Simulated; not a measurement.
Isoelectronic series with 8 electrons, each ion in its NIST ground configuration. All-electron calculation, non-relativistic Kohn-Sham, PBEsol, spin-unpolarised, spherical densities, point nucleus. Program: a radial shooting solver on a logarithmic mesh with Libxc functionals. Total energies (hartree) and screening constants sigma, defined by e = -(Z - sigma)^2 / (2 n^2) hartree:

| ion | configuration | E (hartree) | 2p | 2s | 1s |
|---|---|---|---|---|---|
| O | [He] 2s2 2p4 | -74.69267 | 6.375 | 5.357 | 1.864 |
| S8+ | [He] 2s2 2p4 | -364.57750 | 5.728 | 5.061 | 2.090 |
| Cr16+ | [He] 2s2 2p4 | -878.62976 | 5.635 | 4.994 | 2.144 |
| Ge24+ | [He] 2s2 2p4 | -1616.71067 | 5.597 | 4.964 | 2.169 |
| Zr32+ | [He] 2s2 2p4 | -2578.80175 | 5.576 | 4.947 | 2.182 |
| Cd40+ | [He] 2s2 2p4 | -3764.89763 | 5.562 | 4.937 | 2.191 |
| Ba48+ | [He] 2s2 2p4 | -5174.9961 | 5.553 | 4.929 | 2.198 |
| Gd56+ | [He] 2s2 2p4 | -6809.0963 | 5.546 | 4.924 | 2.202 |
| Hf64+ | [He] 2s2 2p4 | -8667.1974 | 5.541 | 4.920 | 2.206 |
| Hg72+ | [He] 2s2 2p4 | -10749.2993 | 5.537 | 4.917 | 2.208 |
| Ra80+ | [He] 2s2 2p4 | -13055.4018 | 5.534 | 4.914 | 2.211 |
| Cm88+ | [He] 2s2 2p4 | -15585.5046 | 5.531 | 4.912 | 2.212 |
| Rf96+ | [He] 2s2 2p4 | -18339.6077 | 5.529 | 4.910 | 2.214 |

Time and hardware: 13 timed runs behind this took 0.03 s of wall time each, on one thread (processor not recorded).
